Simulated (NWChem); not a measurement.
|  | SMILES | formula | geometry optimised at |
|---|---|---|---|
| A | COB(Cl)I | CH3BClIO | PBE0/def2-SVP |
| B | [InH]([OH])[Cl] | InH2OCl | PBE0/def2-SVP |
| C | [CH3][InH][O]C | C2H7InO | PBE0/def2-SVP |
| D | [O+]#[C-]->[AgH] | CHAgO | PBE0/def2-SVP |

Problem. Rank by dipole moment, lowest first, as NWChem gives it at TPSS/3-21G, non-relativistic. Flexible species stand in one conformer each, which need not be the lowest.

Solution. C (1.18 D), A (3.45 D), D (4.30 D), B (4.58 D)
